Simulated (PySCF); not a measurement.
Input for PySCF:
```python
from pyscf import gto, scf, cc

mol = gto.M(
    atom='''
O    -0.000000   -0.000000   -1.666869
C    -0.000000   -0.000000   -0.512825
S     0.000000    0.000000    1.025744
''',
    basis='6-31g**',
    charge=0,
    spin=0,
    verbose=4,
)

mf = scf.RHF(mol)
mf.kernel()

mycc = cc.CCSD(mf, frozen=8)
mycc.kernel()
et = mycc.ccsd_t()
print('E(CCSD(T)) = %.10f' % (mycc.e_tot + et))
mf.analyze()
```

Problem. OCS has seven core orbitals, so `frozen=8` also leaves the lowest valence orbital (mainly O 2s) uncorrelated, unlike the usual frozen core. What does this run give for the T1 diagnostic, nuclear repulsion energy, coupled-cluster correlation energy (without the perturbative part), MP2 correlation energy, SCF-reference HOMO energy?

Solution. 
```json
{
  "T1 diagnostic": "0.020",
  "nuclear_repulsion_energy": "80.1841 Eh",
  "coupled-cluster correlation energy (without the perturbative part)": "-0.3666 Eh",
  "MP2 correlation energy": "-0.3594 Eh",
  "SCF-reference HOMO energy": "-11.45 eV"
}
```
